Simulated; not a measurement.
All-electron atom: Sc11+ in [Ne].

Method: scalar-relativistic Kohn-Sham, r2SCAN, spin-polarised, spherical densities, finite nucleus; meta-GGA in the generalised Kohn-Sham scheme; Fermi nuclear charge, rms radius 3.5459 fm; computed with a radial shooting solver on a logarithmic mesh with Libxc functionals.

Energy parts (eV):
| part | energy |
|---|---|
| total | -19526.222 |
| kinetic | 19690.392 |
| electron-nucleus | -43369.475 |
| Hartree | 5026.340 |
| exchange-correlation | -873.479 |

Orbitals (lengths in bohr, moments of r in powers of bohr; r(90%) holds 90 % of the orbital's charge):
orbital  occ.  eigenvalue (eV)  r(90%)
1s          2        -4697.655   0.130
2s          2        -743.2892   0.523
2p          6        -656.8306   0.493
3s          0        -252.7554    1.31
3p          0        -228.9317    1.34

The highest occupied level is 2p at -656.83 eV. Summed over all electrons, <r^2> = 0.9509 bohr^2, which gives a Langevin (diamagnetic) susceptibility term of -0.753 x 10^-6 cm^3/mol. The density falls to 0.001 e/bohr^3 at r = 1.11 bohr. For comparison, the ionisation energy in NIST's Atomic Spectra Database is 687.4 eV (measured). In exact Kohn-Sham theory the highest level is minus the ionisation energy, but local and semilocal functionals leave it too shallow, through self-interaction and a potential that decays too fast; potentials with the right tail come closer.

The run behind this took 0.08 s (wall time) on one thread (processor not recorded).
